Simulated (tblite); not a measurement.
Compound: C5H11NO (charge +1 and doublet state).
Atom-mapped SMILES: `[CH3:1][NH:2][C:3](=[O+:4])[CH:5]([CH3:6])[CH3:7]` (hydrogens: H8, H9, H10 on C1; H11 on N2; H12 on C5; H13, H14, H15 on C6; H16, H17, H18 on C7)
Bond orders are those of one Lewis drawing.

Computed with GFN2-xTB (tblite), gas phase: L-BFGS steps from a force-field or distance-geometry start until the largest atomic force falls under 0.01 eV/Å.

The end geometry, which sets the zero of energy:
```
atom  x, y, z in Å
C1      2.7859    0.4691   -0.0296
N2      1.5048   -0.1866   -0.1571
C3      0.3763    0.4973   -0.0105
O4      0.2134    1.6785   -0.0281
C5     -0.9104   -0.4590    0.1508
C6     -1.8674    0.1775    1.1191
C7     -1.4029   -0.5642   -1.2760
H8      3.1795    0.4025    0.9880
H9      3.4903   -0.0274   -0.6985
H10     2.6788    1.5187   -0.3012
H11     1.5104   -1.1987   -0.1384
H12    -0.5489   -1.4196    0.5278
H13    -2.2705    1.1107    0.7331
H14    -1.4036    0.3642    2.0876
H15    -2.6902   -0.5177    1.3071
H16    -2.2171   -1.2957   -1.2919
H17    -1.7968    0.3834   -1.6372
H18    -0.6403   -0.9268   -1.9633
```

Question: These geometries come from the run, each turned onto the end geometry. Order them by energy, lowest first.
A.
```
atom  x, y, z in Å
C1      2.7741    0.4539   -0.1213
N2      1.4778   -0.1811   -0.1901
C3      0.3832    0.5137    0.0981
O4      0.2620    1.6950    0.2135
C5     -0.9132   -0.4368    0.2030
C6     -1.9422    0.1563    1.1229
C7     -1.3124   -0.5457   -1.2559
H8      3.1373    0.5319    0.9080
H9      3.4833   -0.1487   -0.6900
H10     2.7003    1.4648   -0.5302
H11     1.4584   -1.1922   -0.2344
H12    -0.5428   -1.3826    0.6062
H13    -2.3768    1.0695    0.7249
H14    -1.5247    0.3461    2.1114
H15    -2.7487   -0.5681    1.2772
H16    -2.1722   -1.2233   -1.3294
H17    -1.6297    0.4196   -1.6517
H18    -0.5224   -0.9660   -1.8805
```
B.
```
atom  x, y, z in Å
C1      2.7840    0.4771   -0.1886
N2      1.4781   -0.1571   -0.2285
C3      0.4078    0.4729    0.2313
O4      0.2849    1.6092    0.5682
C5     -0.9272   -0.4767    0.2539
C6     -1.9945    0.1611    1.0980
C7     -1.2691   -0.5716   -1.2160
H8      3.1049    0.6947    0.8322
H9      3.5139   -0.1881   -0.6443
H10     2.7395    1.4223   -0.7317
H11     1.4604   -1.1396   -0.4677
H12    -0.5872   -1.4221    0.6916
H13    -2.3103    1.1147    0.6796
H14    -1.6608    0.3166    2.1234
H15    -2.8648   -0.5019    1.1467
H16    -2.1744   -1.1818   -1.3141
H17    -1.5086    0.4049   -1.6369
H18    -0.4853   -1.0284   -1.8155
```
C.
```
atom  x, y, z in Å
C1      2.7601    0.4538   -0.1505
N2      1.4639   -0.1719   -0.2222
C3      0.3805    0.5116    0.1384
O4      0.2712    1.6827    0.3261
C5     -0.9026   -0.4452    0.2363
C6     -1.9564    0.1539    1.1198
C7     -1.2717   -0.5418   -1.2293
H8      3.0980    0.5821    0.8819
H9      3.4792   -0.1784   -0.6648
H10     2.6873    1.4330   -0.6257
H11     1.4300   -1.1769   -0.3295
H12    -0.5508   -1.3973    0.6443
H13    -2.3549    1.0776    0.7098
H14    -1.5916    0.3414    2.1284
H15    -2.7675   -0.5708    1.2236
H16    -2.1431   -1.1936   -1.3102
H17    -1.5553    0.4186   -1.6537
H18    -0.4849   -0.9728   -1.8409
```
D.
```
atom  x, y, z in Å
C1      2.7905    0.4531   -0.0716
N2      1.4936   -0.1811   -0.1528
C3      0.3753    0.5150    0.0274
O4      0.2248    1.6987    0.0429
C5     -0.9209   -0.4406    0.1676
C6     -1.9117    0.1591    1.1252
C7     -1.3616   -0.5398   -1.2742
H8      3.1923    0.4500    0.9459
H9      3.4748   -0.0999   -0.7170
H10     2.7084    1.4860   -0.4049
H11     1.4878   -1.1937   -0.1105
H12    -0.5541   -1.3983    0.5482
H13    -2.3807    1.0644    0.7453
H14    -1.4549    0.3822    2.0902
H15    -2.6861   -0.5868    1.3295
H16    -2.1906   -1.2499   -1.3234
H17    -1.7172    0.4108   -1.6635
H18    -0.5783   -0.9229   -1.9227
```
E.
```
atom  x, y, z in Å
C1      2.7951    0.4618   -0.0507
N2      1.5022   -0.1835   -0.1238
C3      0.3792    0.5049    0.0202
O4      0.2157    1.6862    0.0135
C5     -0.9143   -0.4539    0.1555
C6     -1.8900    0.1631    1.1158
C7     -1.3874   -0.5449   -1.2779
H8      3.2129    0.4286    0.9585
H9      3.4762   -0.0671   -0.7200
H10     2.6954    1.5021   -0.3568
H11     1.5052   -1.1946   -0.0933
H12    -0.5504   -1.4161    0.5270
H13    -2.3337    1.0687    0.7095
H14    -1.4329    0.3889    2.0794
H15    -2.6792   -0.5634    1.3281
H16    -2.2135   -1.2619   -1.3042
H17    -1.7670    0.4073   -1.6443
H18    -0.6224   -0.9201   -1.9551
```

Answer: E (0.003 eV), D (0.010 eV), A (0.021 eV), C (0.036 eV), B (0.067 eV).

In the order of the answer:

```tsv
step	E above end (eV)	largest force (eV/Å)	rms force component (eV/Å)	rms distance from end (Å)	rms bond change (Å)	bond most changed (Å)
52	0.003	0.04	0.013	0.041	0.001	C3–C5 +0.005
42	0.010	0.12	0.039	0.067	0.002	C3–C5 +0.005
37	0.021	0.12	0.044	0.132	0.002	C1–H10 +0.004
31	0.036	0.14	0.040	0.187	0.003	C3–C5 -0.008
16	0.067	0.11	0.043	0.266	0.007	C3–C5 +0.027
```

What follows is the cost of the whole relaxation. On one thread, Arm Neoverse V1 (aarch64), no GPU, shared host with 32 logical CPUs at a one-minute load of 10, this took 0.48 s wall.
